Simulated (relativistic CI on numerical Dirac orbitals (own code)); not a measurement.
# Sg3+: computed level list

These numbers are calculated, not measured: Dirac-Coulomb-Breit CI, separate exchange-only KLI orbitals for each configuration, model QED (radiative potential, 1s self-energy scaled to tabulated hydrogen-like ionisation energies), valence Slater integrals scaled by 0.85, P86 correlation energy added to each configuration (own radial code, finite nucleus).

Configurations in the expansion (outside the closed core [Xe] 4f14 5d10 5f14 6s2): 6p⁶6d³, 6p⁶6d7s², 6p⁶6d²7p, 6p⁶6d7s7p, 6p⁶6d²6f, 6p⁶6d²8s, 6p⁶6d²7d, 6p⁶6d7s8s, 6p⁶6d6f², 6p⁶6d²8p, 6p⁶6d7p², 6p⁶6d6f7s, 6p⁶6d²9s, 6p⁶6d²8d, 6p⁶6d²7f, 6p⁶6d²9p, 6p⁶6d5g², 6p⁶6d²5g, 6p⁵6d⁴, 6p⁶6d²9d, 6p⁶6d5g7s, 6p⁶6d7p8s, 6p⁶6d6f7p, 6p⁵6d³6f, 6p⁶6d5g6f, 6p⁵6d²7s7p, 6p⁴6d⁵, 6p⁶6d5g7p. Levels of other configurations are missing.

The lowest level is 6p⁶6d³ ⁴F3/2, with 69 % of that term; Hund's rules for 6p⁶6d³ give ⁴F with J = 3/2, in agreement.

```
No.  Configuration  Term     J  E (cm⁻¹)   %  Next component (%)  Landé g    jj configuration (%)
  1         6p⁶6d³    ⁴F   3/2       0.0  69               23 ²D    0.554            6d3/2^3 (83)
  2         6p⁶6d³    ⁴F   5/2    7464.9  91                8 ²D    1.043      6d3/2^2 6d5/2 (93)
  3         6p⁶6d³    ⁴F   7/2   12127.5  72               23 ²G    1.153      6d3/2^2 6d5/2 (69)
  4         6p⁶6d³    ⁴P   3/2   12757.2  39               31 ²P    1.268      6d3/2^2 6d5/2 (85)
  5         6p⁶6d³    ²G   9/2   14261.6  40               36 ⁴F    1.146      6d3/2^2 6d5/2 (83)
  6         6p⁶6d³    ⁴P   1/2   15264.5  66               33 ²P    2.003      6d3/2^2 6d5/2 (97)
  7         6p⁶6d³    ²G   7/2   21825.1  69               26 ⁴F    0.990      6d3/2 6d5/2^2 (78)
  8         6p⁶6d³    ⁴P   5/2   22350.8  71               18 ²D    1.471      6d3/2^2 6d5/2 (50)
  9       6p⁶6d7s²    ²D   3/2   22756.3  39        27 6p⁶6d³ ²D    1.002      6d3/2 6d5/2^2 (56)
 10         6p⁶6d³    ²H   9/2   23111.0  51               47 ⁴F    1.111      6d3/2 6d5/2^2 (72)
 11         6p⁶6d³    ²P   1/2   27390.2  66               33 ⁴P    1.333      6d3/2 6d5/2^2 (97)
 12       6p⁶6d7s²    ²D   3/2   28937.1  35        24 6p⁶6d³ ⁴P    1.095      6d3/2 6d5/2^2 (59)
 13         6p⁶6d³    ²H  11/2   29536.6  99                        1.091      6d3/2 6d5/2^2 (99)
 14         6p⁶6d³    ²D   5/2   30965.7  66               15 ⁴P    1.233      6d3/2 6d5/2^2 (63)
 15         6p⁶6d³    ²F   5/2   32918.5  42               40 ²D    1.086      6d3/2 6d5/2^2 (51)
 16         6p⁶6d³    ²F   7/2   35580.3  91                7 ²G    1.126      6d3/2 6d5/2^2 (90)
 17         6p⁶6d³    ²G   9/2   35873.8  58               25 ²H    1.096            6d5/2^3 (86)
 18       6p⁶6d7s²    ²D   5/2   39379.0  51        38 6p⁶6d³ ²F    1.072              6d5/2 (51)
 19         6p⁶6d³    ²P   3/2   39515.4  47               29 ²D    1.131            6d5/2^3 (78)
 20         6p⁶6d³    ²D   3/2   52092.6  84      12 6p⁶6d7s² ²D    0.813      6d3/2 6d5/2^2 (68)
 21         6p⁶6d³    ²D   5/2   56599.9  56      28 6p⁶6d7s² ²D    1.182            6d5/2^3 (53)
 22       6p⁶6d²7p   ⁴G°   5/2   62836.5  47              35 ²F°    0.764      6d3/2^2 7p1/2 (90)
 23       6p⁶6d²7p   ²D°   3/2   68069.0  27              26 ⁴F°    0.670      6d3/2^2 7p1/2 (62)
 24      6p⁶6d7s7p   ⁴F°   3/2   76219.2  39     16 6p⁶6d²7p ²D°    0.717     6d3/2 7s 7p1/2 (66)
 25       6p⁶6d²7p   ⁴D°   1/2   77786.0  33              23 ²P°    0.568      6d3/2^2 7p1/2 (64)
 26       6p⁶6d²7p   ⁴G°   7/2   77889.8  66              13 ²F°    1.023  6d3/2 6d5/2 7p1/2 (95)
 27       6p⁶6d²7p   ⁴G°   5/2   78036.2  28              16 ²D°    0.964  6d3/2 6d5/2 7p1/2 (70)
 28      6p⁶6d7s7p   ⁴F°   5/2   79386.8  29     21 6p⁶6d²7p ⁴F°    1.117  6d3/2 6d5/2 7p1/2 (43)
 29       6p⁶6d²7p   ²D°   3/2   82357.3  25              24 ²P°    1.141  6d3/2 6d5/2 7p1/2 (63)
 30       6p⁶6d²7p   ²G°   9/2   85721.9  34              25 ²H°    1.108  6d3/2 6d5/2 7p1/2 (82)
 31       6p⁶6d²7p   ⁴P°   1/2   85793.9  43              33 ²S°    1.803  6d3/2 6d5/2 7p1/2 (97)
 32      6p⁶6d7s7p   ⁴D°   1/2   86438.8  47     30 6p⁶6d²7p ⁴D°    0.268     6d3/2 7s 7p1/2 (52)
 33       6p⁶6d²7p   ²F°   7/2   86458.2  27              27 ⁴D°    1.218  6d3/2 6d5/2 7p1/2 (62)
 34      6p⁶6d7s7p   ⁴F°   5/2   86486.9  26              20 ⁴D°    1.195     6d5/2 7s 7p1/2 (48)
 35      6p⁶6d7s7p   ⁴D°   3/2   87100.8  28     16 6p⁶6d²7p ⁴D°    1.108     6d3/2 7s 7p1/2 (51)
 36       6p⁶6d²7p   ⁴D°   3/2   88953.7  48              10 ²D°    1.167  6d3/2 6d5/2 7p1/2 (65)
 37       6p⁶6d²7p   ⁴D°   5/2   93891.0  22    20 6p⁶6d7s7p ⁴P°    1.308     6d5/2 7s 7p1/2 (43)
 38      6p⁶6d7s7p   ⁴F°   7/2   95310.5  29     24 6p⁶6d²7p ⁴F°    1.250     6d5/2 7s 7p1/2 (41)
 39       6p⁶6d²7p   ⁴F°   5/2   96714.2  14              13 ²F°    1.101      6d5/2^2 7p1/2 (37)
 40       6p⁶6d²7p   ⁴F°   3/2   97176.7  29              26 ²D°    0.935      6d3/2^2 7p3/2 (78)
 41       6p⁶6d²7p   ²G°   7/2   98003.7  43              22 ²F°    1.049      6d3/2^2 7p3/2 (45)
 42       6p⁶6d²7p   ²H°   9/2   98398.5  40              32 ⁴G°    1.066      6d5/2^2 7p1/2 (72)
 43       6p⁶6d²7p   ⁴S°   3/2   98672.2  28              25 ⁴P°    1.497      6d5/2^2 7p1/2 (50)
 44       6p⁶6d²7p   ²F°   5/2   99130.7  38              23 ⁴F°    1.029      6d3/2^2 7p3/2 (70)
 45       6p⁶6d²7p   ⁴D°   1/2   99610.7  59              24 ²P°    0.243      6d3/2^2 7p3/2 (82)
 46       6p⁶6d²7p   ²G°   7/2  100877.6  31              29 ²F°    1.107      6d3/2^2 7p3/2 (37)
 47      6p⁶6d7s7p   ⁴D°   5/2  106733.6  27              26 ²D°    1.125     6d3/2 7s 7p3/2 (56)
 48       6p⁶6d²7p   ⁴D°   3/2  107144.3  37              21 ²D°    1.032  6d3/2 6d5/2 7p3/2 (55)
 49       6p⁶6d²7p   ⁴G°   9/2  107793.7  43              30 ⁴F°    1.195  6d3/2 6d5/2 7p3/2 (89)
 50       6p⁶6d²7p   ²F°   7/2  107837.4  33              28 ⁴F°    1.164  6d3/2 6d5/2 7p3/2 (78)
 51      6p⁶6d7s7p   ²D°   3/2  108613.4  32     24 6p⁶6d²7p ²P°    1.126     6d3/2 7s 7p3/2 (36)
 52       6p⁶6d²7p   ²F°   5/2  109091.8  34              31 ⁴D°    1.099  6d3/2 6d5/2 7p3/2 (72)
 53      6p⁶6d7s7p   ²F°   5/2  109797.5  35     17 6p⁶6d²7p ²D°    1.062     6d5/2 7s 7p1/2 (31)
 54       6p⁶6d²7p   ²P°   1/2  110412.9  29              27 ⁴D°    0.880  6d3/2 6d5/2 7p3/2 (72)
 55       6p⁶6d²7p   ⁴D°   3/2  110452.9  34              22 ²D°    1.236      6d3/2^2 7p3/2 (53)
 56       6p⁶6d²7p   ²G°   7/2  111274.3  38              16 ⁴F°    1.132  6d3/2 6d5/2 7p3/2 (66)
 57      6p⁶6d7s7p   ⁴P°   1/2  112202.1  78               7 ⁴D°    2.167     6d3/2 7s 7p3/2 (90)
 58      6p⁶6d7s7p   ⁴P°   3/2  112833.5  30     19 6p⁶6d²7p ⁴P°    1.481     6d3/2 7s 7p3/2 (47)
 59       6p⁶6d²7p   ⁴G°  11/2  113152.6  81              19 ²H°    1.238  6d3/2 6d5/2 7p3/2 (62)
 60      6p⁶6d7s7p   ⁴D°   7/2  114269.2  31              24 ⁴F°    1.316     6d3/2 7s 7p3/2 (40)
 61       6p⁶6d²7p   ²P°   1/2  114781.8  49              20 ⁴P°    0.976      6d5/2^2 7p1/2 (42)
 62       6p⁶6d²7p   ⁴D°   5/2  115364.4  34              27 ²D°    1.166  6d3/2 6d5/2 7p3/2 (57)
 63       6p⁶6d²7p   ²D°   3/2  115920.6  27              18 ⁴P°    1.320  6d3/2 6d5/2 7p3/2 (65)
 64       6p⁶6d²7p   ²D°   5/2  116762.1  51              21 ⁴D°    1.274  6d3/2 6d5/2 7p3/2 (66)
 65       6p⁶6d²7p   ²F°   7/2  117107.8  50              28 ⁴D°    1.193  6d3/2 6d5/2 7p3/2 (80)
 66       6p⁶6d²7p   ²G°   9/2  117272.4  71              18 ⁴F°    1.136  6d3/2 6d5/2 7p3/2 (83)
 67       6p⁶6d²7p   ²P°   1/2  118102.3  39              33 ²S°    1.537  6d3/2 6d5/2 7p3/2 (36)
 68       6p⁶6d²7p   ²D°   3/2  118119.5  37              24 ²P°    1.162  6d3/2 6d5/2 7p3/2 (63)
 69       6p⁶6d²7p   ⁴P°   5/2  118364.7  32    18 6p⁶6d7s7p ⁴P°    1.375  6d3/2 6d5/2 7p3/2 (68)
 70      6p⁶6d7s7p   ⁴F°   9/2  120433.9  96      2 6p⁶6d²7p ²G°    1.323     6d5/2 7s 7p3/2 (96)
```

Energies count from the lowest computed level; ° marks odd parity. Filled j subshells are mostly left out of the jj labels.

The mean weight of the leading LS term, summed over parents, in these 70 levels is 46 %, and that of the leading jj configuration (from the same eigenvectors) 66 %, so jj coupling describes them better and the LS labels are nominal.

For a near-neutral ion this model can misplace configurations by up to about 10,000 cm⁻¹ (more where the count of f electrons changes) and terms by 10 to 25 % of their spread. Rates follow the energies as ν³ (E1, M1) or ν⁵ (E2), so they and the lifetimes can be off by large factors. The fine structure of a lone outer electron comes out too small, for d and f at times inverted, and misplaced configurations move strength between like terms.

LS names give the leading component of a level, which can be under half, so a name can repeat, a term be missing and a line seem to break the LS rules.

A run of the calculation behind this needed 7 s (wall time) on one thread of Arm Neoverse V1. The host was shared with other jobs, which can slow a run.
